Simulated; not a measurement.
Species: the astatine ion At38+. Configuration: [Kr] 4d10 4f1 (the NIST ground configuration).

Calculated with a radial shooting solver on a logarithmic mesh with Libxc functionals: Dirac Kohn-Sham, PBE, spin-unpolarised, spherical densities, point nucleus; open shells are shared between the two j in proportion to 2j + 1.

Energy parts (hartree):
part                       energy
total                 -22095.8976
kinetic                26247.3512
electron-nucleus      -53474.6277
Hartree                 5483.1846
exchange-correlation    -351.8057

Orbitals (lengths in bohr, moments of r in powers of bohr; r(90%) holds 90 % of the orbital's charge):
orbital	occ.	eigenvalue (hartree)	r(90%)
1s1/2	2	-3576.398	0.0281
2s1/2	2	-694.8440	0.100
2p1/2	2	-670.2191	0.0872
2p3/2	4	-574.6849	0.0995
3s1/2	2	-212.6091	0.242
3p1/2	2	-201.6099	0.234
3p3/2	4	-179.8068	0.256
3d3/2	4	-162.1074	0.231
3d5/2	6	-157.5261	0.237
4s1/2	2	-88.42766	0.487
4p1/2	2	-83.58687	0.488
4p3/2	4	-77.14201	0.525
4d3/2	4	-69.43038	0.522
4d5/2	6	-68.11978	0.533
4f5/2	0.428571	-58.71665	0.505
4f7/2	0.571429	-58.34166	0.509

The highest occupied level is 4f7/2 at -1587.6 eV. For comparison, the ionisation energy in NIST's Atomic Spectra Database is 1650 eV (theoretical). In exact Kohn-Sham theory the highest level is minus the ionisation energy, but local and semilocal functionals leave it too shallow, through self-interaction and a potential that decays too fast; potentials with the right tail come closer.

Beside tabulated values, note that spin-unpolarised runs miss the spin-polarisation part of the exchange energy of open shells.

The run behind this needed 0.17 s of wall time on one thread (processor not recorded).
